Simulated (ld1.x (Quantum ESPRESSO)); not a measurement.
# Plane-wave convergence, RRKJ potential for Cm (Z = 96)

curium, norm-conserving RRKJ (Kleinman–Bylander form), made with ld1.x (Quantum ESPRESSO) 7.5 (PBE, scalar-relativistic). Core [Xe] 4f14 5d10 5f7, reference 6s2 6p6 6d1 7s2 7p0. Waves: 6p (bound): rc 2.25 bohr; 6d (bound): rc 4.00 bohr; 6s (bound): rc 1.80 bohr. Local part: the s channel. Core correction: none.

Occupied shells without a wave of their own: 7s. They enter only through the test configuration that unscreens the potential.

The pseudo-atom Hamiltonian at the reference potential is diagonalised in spherical Bessel functions j_l(qr) that vanish at 20 bohr, with q² up to the cutoff. All-electron valence levels (Ry): 6p -1.9073, 7p -0.0818, 6d -0.1475, 6s -4.1198, 7s -0.3327.

Question: How do the lowest levels (Ry) of each channel move with the cutoff, and are there ghosts?

Answer:

```tsv
cutoff (Ry)	p #1	p #2	p #3	d #1	s #1	s #2	f #1	Σ f·Δε (mRy)
8	-1.8620	-0.0795	0.0502	-0.1458	-3.7439	-0.3246	0.0956	1099.9
15	-1.8840	-0.0823	0.0492	-0.1475	-3.9991	-0.3411	0.0956	422.8
30	-1.9071	-0.0836	0.0488	-0.1475	-4.0971	-0.3603	0.0956	50.1
45	-1.9072	-0.0837	0.0487	-0.1475	-4.1152	-0.3612	0.0956	11.3
70	-1.9073	-0.0837	0.0487	-0.1475	-4.1190	-0.3621	0.0956	1.8
100	-1.9073	-0.0837	0.0487	-0.1475	-4.1197	-0.3621	0.0956	0.1
400	-1.9073	-0.0837	0.0487	-0.1475	-4.1198	-0.3621	0.0956	0.0
```

Result: no extra level below or beside the all-electron valence levels (p, d, s, f tested); 10 mRy is reached at 50 Ry and 1 mRy at 80 Ry.

The potential misses its own reference levels by up to 0.4 eV. Its largest configuration-test error is -1781 meV.

Time and hardware: the run behind this needed 3.4 s (wall time) on one thread (processor not recorded).
